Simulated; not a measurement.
Reactions of `C=C=C[CH2][GeH3]`.

Isolated molecules relaxed with PBE0-D4/def2-TZVP; ΔE leaves out vibrations. CCSD(T)/CBS adds triple-zeta CCSD(T) − MP2 to the extrapolated MP2 energy (def2 sets, frozen cores). This one scheme is used for every species. For Ge outer-core shells are correlated without core-valence functions, which leaves a few kJ/mol of doubt a bond. Scalar relativity is left out up to krypton. Each species was taken in one conformer, which may not be the lowest.

| reaction | CCSD/CBS(def2) (kJ/mol) |
| --- | --- |
| `C=C=C[CH2][GeH3]` + H₂O → `C=C=CCO` + GeH₄ | 74 |
| `C=C=C[CH2][GeH3]` + `BN` → `BNC=C=C` + `[CH3][GeH3]` | 18 |
| `C=C=C[CH2][GeH3]` + `OCBCl` → `ClBC[O][GeH3]` + `C=C=CC` | -28 |
| `C=C=C[CH2][GeH3]` + `N=C=S` → `S=C=[N][GeH3]` + `C=C=CC` | -68 |
| `C=C=C[CH2][GeH3]` + `O=CO` → `O=C[O][GeH3]` + `C=C=CC` | -47 |
| `C=C=C[CH2][GeH3]` → `C=[CH][GeH2][CH]=C` | -46 |
| `C=C=C[CH2][GeH3]` + H₂ → `C=C=CC` + GeH₄ | -38 |

Task: Give the CCSD(T)/CBS values in the same order. (Estimate.)

Result: The calculation gave: 76, 18, -26, -64, -47, -46, -33 kJ/mol.

Largest T1 diagnostic: 0.019, for `N=C=S`.

Wall times of runs on species here: PBE0-D4/def2-TZVP vibrational analysis (13 runs), 0.15 s to 3.3 min each. They ran on 2 to 4 threads of various AMD EPYC, Arm Neoverse and Intel Xeon processors (where recorded). Some shared hosts; development build.
